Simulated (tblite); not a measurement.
Compound: C3H4F3O (doublet state).
SMILES with atom numbers: `[CH2:1][CH2:2][O:3][C:4]([F:5])([F:6])[F:7]` (hydrogens: H8, H9 on C1; H10, H11 on C2)

Structure optimised with GFN2-xTB, isolated species. This method treats the open shell by occupation alone, without spin polarisation.

(1) What internal coordinates does the optimisation give?

Answers

(1) 
```tsv
bond	length (pm)	order
C1–C2	146.6	single
C2–O3	144.2	single
O3–C4	131.3	single
C4–F5, C4–F6	135.0	single
C4–F7	132.5	single
C1–H8, C1–H9	106.9	single
C2–H10, C2–H11	110.5	single
```

Bonds in one row agree within 1 pm and their mean is given. Orders are formal, as drawn. A selection of angles:
```tsv
angle	degrees
C2–C1–H8	119.8
H8–C1–H9	121.1
C1–C2–O3	109.1
C1–C2–H10	111.6
O3–C2–H10	108.8
H10–C2–H11	106.8
C2–O3–C4	115.7
O3–C4–F5	113.8
O3–C4–F7	110.0
F5–C4–F6	104.6
F5–C4–F7	107.0
```

Dihedral angles: C1–C2–O3–C4 178° (antiperiplanar); C2–O3–C4–F5 -62° (synclinal). The mirror-image conformer, all signs reversed, is as good.

The C–F distances run from 1.325 Å (C4–F7, drawn single) to 1.350 Å (C4–F5, drawn single), a spread of 0.025 Å. The C–O distances run from 1.313 Å (O3–C4, drawn single) to 1.442 Å (C2–O3, drawn single), a spread of 0.129 Å. Of the pairs four or more bonds apart, F6···H11 is among the closest relative to their van der Waals radii: 2.48 Å, 93 % of the sum of Bondi's values. C1 (carbon bonded to C and 2 H) is planar (angles 121.1°, 119.8° and 119.1°, sum 360.0°, 0.01 Å off the plane of its three neighbours).

Point group: near Cs, missed by 0.18 Å at most; the miss may be what the optimiser left on a soft mode. Its GFN2-xTB frequencies are all real (lowest 50 cm⁻¹). Torsions: H–C1–C2–O3 -5° and 177°, C1–C2–O3–C4 178°.

Time: 0.15 s. Hardware: one thread, Arm Neoverse V2 (aarch64) (shared host). This is the geometry optimisation.

All values are computed, not measured.
